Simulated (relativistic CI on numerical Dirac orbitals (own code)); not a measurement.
Crystal-field levels of Cf5+, 5f7

Calculated by Dirac-Coulomb-Breit CI, orbitals from a KLI potential per configuration, QED by a radiative potential, valence Slater integrals scaled by 0.75, one configuration in a parametric crystal field (own radial code).

Field parameters in Wybourne normalisation; cubic f-shell fields have B⁴₄ = √(5/14) B⁴₀ and B⁶₄ = −√(7/2) B⁶₀. The field is a parameter set, without covalency.

S and J are read from ⟨S²⟩ = S(S + 1) and ⟨J²⟩ = J(J + 1) of each level; they are not fictitious spins.

Oh, B40 = 8480, B60 = 2200 cm⁻¹, the lowest 16 levels:

```
E (cm⁻¹)  Degeneracy  Irrep     S     J
     0.0           2     Γ7  3.13  3.51
    72.2           4     Γ8  3.14  3.51
     142           2     Γ6  3.16  3.51
   14981           2     Γ7  1.95  3.58
   15815           4     Γ8  1.95  3.57
   17685           2     Γ6  2.02  3.64
   20948           2     Γ7  2.24  2.83
   21820           4     Γ8  2.24  3.27
   22745           2     Γ7  2.24  3.58
   22754           2     Γ6  2.15  3.75
   22952           4     Γ8  2.13  3.96
   23441           4     Γ8  2.13  4.08
   24448           4     Γ8  2.14  4.49
   25161           4     Γ8  2.24  3.10
   25173           2     Γ6  2.08  5.11
   25777           2     Γ6  2.02  7.05
```

Principal g values of the ground doublet: 5.62, 5.62, 5.62.

D4h, B20 = -4900, B40 = 7380, B44 = -3070, B60 = 1750, B64 = 2780 cm⁻¹, the lowest 10 levels:

| E (cm⁻¹) | Degeneracy | Irrep | S | J |
| --- | --- | --- | --- | --- |
| 0.0 | 2 | Γ7 | 3.14 | 3.50 |
| 14.5 | 2 | Γ6 | 3.14 | 3.50 |
| 71.8 | 2 | Γ7 | 3.14 | 3.50 |
| 248 | 2 | Γ6 | 3.17 | 3.50 |
| 15234 | 2 | Γ7 | 1.96 | 3.54 |
| 15731 | 2 | Γ7 | 1.95 | 3.53 |
| 15964 | 2 | Γ6 | 1.99 | 3.55 |
| 17879 | 2 | Γ6 | 1.98 | 3.57 |
| 20929 | 2 | Γ7 | 2.24 | 2.77 |
| 21574 | 2 | Γ6 | 2.25 | 2.91 |

Principal g values of the ground doublet: 3.77, 3.77, 4.23.

The next free-ion level lies 16371 cm⁻¹ above the lowest; the field splits the ground level into components whose J stays near 7/2 as long as their spread is small against that gap.

Levels of this model without a field, named by their leading LS term (the scale mimics covalency, so terms lie below those of the real free ion): 8S°_7/2 0, 4D°_7/2 16371, 6P°_5/2 22179, 6I°_7/2 23369, 6I°_9/2 24258, 6P°_3/2 25485, 6I°_17/2 26531, 6I°_11/2 27568 cm⁻¹.
